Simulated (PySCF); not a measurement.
**Radial density of Ac⁸²⁺ (actinium, charge +82)**

M06-L, [He] 2s2 2p3, high-spin 4S determinant. Calculation: PySCF 2.14, in an uncontracted even-tempered set (15 s from 70 bohr⁻², ratio 2.5; 11 p from 91 bohr⁻², ratio 2.5; 5 d from 330 bohr⁻², ratio 2.7; 4 f from 500 bohr⁻², ratio 2.7); the spin-free X2C one-electron Hamiltonian (Gaussian nucleus).

```json
{"r (bohr)": "0.0161", "4πr²ρ (e/bohr)": "87.06", "4πr²(ρα − ρβ)": "17.0594"}
{"r (bohr)": "0.0270", "4πr²ρ (e/bohr)": "71.62", "4πr²(ρα − ρβ)": "40.5516"}
{"r (bohr)": "0.0455", "4πr²ρ (e/bohr)": "89.28", "4πr²(ρα − ρβ)": "52.0581"}
{"r (bohr)": "0.0765", "4πr²ρ (e/bohr)": "42.90", "4πr²(ρα − ρβ)": "22.9420"}
{"r (bohr)": "0.129", "4πr²ρ (e/bohr)": "2.984", "4πr²(ρα − ρβ)": "1.6431"}
{"r (bohr)": "0.216", "4πr²ρ (e/bohr)": "0.01231", "4πr²(ρα − ρβ)": "0.0083"}
```

Densities and radii are taken from the X2C orbitals without a picture-change correction, which distorts them close to the nucleus.

Spin-orbit coupling, which splits the p, d and f shells strongly at this Z, is absent. Spin-orbit coupling is strong in this species (close to jj coupling), so the high-spin LS determinant is a model state, not a physical level.
